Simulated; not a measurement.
Values are calculated unless marked as measured or tabulated.
All-electron atom: Pb+ in [Xe] 4f14 5d10 6s1 6p2 (not the ground configuration).

Level of theory: scalar-relativistic Kohn-Sham, PW91, spin-polarised, spherical densities, point nucleus; open shells are filled with parallel spins first (spin-orbit coupling, left out, can overturn this in heavy ions) (a radial shooting solver on a logarithmic mesh with Libxc functionals).

Energy parts (eV):
total: -568262.75
kinetic: 642527.51
electron-nucleus: -1418262.43
Hartree: 218032.01
exchange-correlation: -10559.83

Orbitals (lengths in bohr, moments of r in powers of bohr; r(max) is where P^2 peaks):
orbital  occ.  eigenvalue (eV)    r(max)
1s up       1        -88154.93  0.009837
1s down     1        -88154.87  0.009837
2s up       1        -15775.09   0.05713
2s down     1        -15775.08   0.05713
2p up       3        -13530.38   0.04760
2p down     3        -13530.35   0.04760
3s up       1        -3793.961    0.1611
3s down     1        -3793.931    0.1611
3p up       3        -3150.504    0.1613
3p down     3        -3150.473    0.1613
3d up       5        -2494.833    0.1314
3d down     5        -2494.806    0.1314
4s up       1        -866.2014    0.3622
4s down     1        -866.1528    0.3622
4p up       3        -655.3795    0.3823
4p down     3        -655.3253    0.3823
4d up       5        -411.5643    0.3883
4d down     5        -411.5020    0.3883
4f up       7        -142.3849    0.3498
4f down     7        -142.3145    0.3498
5s up       1        -153.6767    0.7885
5s down     1        -153.5495    0.7887
5p up       3         -95.3267    0.8816
5p down     3         -95.1575    0.8817
5d up       5         -30.7018     1.073
5d down     5         -30.0980     1.069
6s up       1         -21.2322     1.943
6s down     0         -19.2139     1.915
6p up       2         -11.5262     2.473
6p down     0          -9.4206     2.491
6d up       0          -3.5763     4.457
7s up       0          -5.0368     5.217

The highest occupied level is 6p up at -11.526 eV. The configuration is held as typed, so some empty levels lie below it. Summed over all electrons, <r^2> = 59.71 bohr^2, which gives a Langevin (diamagnetic) susceptibility term of -47.3 x 10^-6 cm^3/mol. Spin moment in Bohr magnetons: 3. The density falls to 0.001 e/bohr^3 at r = 4.38 bohr.

Time and hardware: the calculation behind this took 0.48 s of wall time on one thread (processor not recorded).
